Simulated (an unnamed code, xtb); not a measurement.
**Isomers of C5H4FNSe in order of energy**

8 gas-phase structures of C5H4FNSe, from a drawn sample of its isomers (lower ones may exist). Each was relaxed with GFN2-xTB; where two conformers were screened, the lower at r2SCAN-D4/def2-SVP is listed:

A. `C=Cc1nc[se]c1F`, a singlet
B. `F/C=C/c1cn[se]c1`, a singlet
C. `Fc1cccnc1[SeH]`, a singlet
D. `C=Cc1c[se]c(F)n1`, a singlet
E. `C=Cc1cc(F)[se]n1`, a singlet
F. `C=Cc1c[se]nc1F`, a singlet
G. `C=Cc1nc(F)c[se]1`, a singlet
H. `C=Cc1[se]cnc1F`, a singlet

Question: Estimate their order in r2SCAN-D4/def2-SVP energy at these geometries, lowest first.

Answer: Calculated order at r2SCAN-D4/def2-SVP: C (0.000), G (0.683), H (0.744), D (0.757), F (0.968), A (1.081), B (1.149), E (1.280) eV. Less than 1 kcal/mol parts H and D, so the order within that pair means little.

Energies above the lowest of each column, in eV; the last columns are at B3LYP-D3(BJ)/def2-SVP geometries and were run for some of them only (a dash: not run or not comparable):

```tsv
structure	GFN2-xTB	HF/STO-3G	r2SCAN-D4/def2-SVP	B3LYP-D3(BJ)/def2-SVP	CCSD(T)/def2-SVP + ΔMP2/def2-TZVPP
C	0.000	0.000	0.000	0.000	0.000
G	0.787	0.976	0.683	0.757	0.520
H	0.828	0.952	0.744	0.804	0.569
D	0.811	0.840	0.757	0.816	–
F	0.787	1.066	0.968	–	–
A	0.960	1.037	1.081	–	–
B	0.828	1.167	1.149	–	–
E	0.947	1.187	1.280	–	–
```

Every level run on C puts it lowest or level with the lowest. Flexible structures stand in one conformer each, not always the lowest. Frequencies (GFN2-xTB) were run for C, G, H alone. The ΔMP2 step shifts differences by up to 0.147 eV, which makes them less sure. ΔMP2 is the change of the MP2 energy from the smaller to the larger basis.

Over these structures GFN2-xTB departs from r2SCAN-D4/def2-SVP by 0.150 eV on average once a common shift is removed. The r2SCAN-D4/def2-SVP energy: about 2.6 s on a shared host (unnamed code).

Hardware for the timed runs behind this: 4 threads of Arm Neoverse V1. The machines were shared, and the unnamed code was a development build.
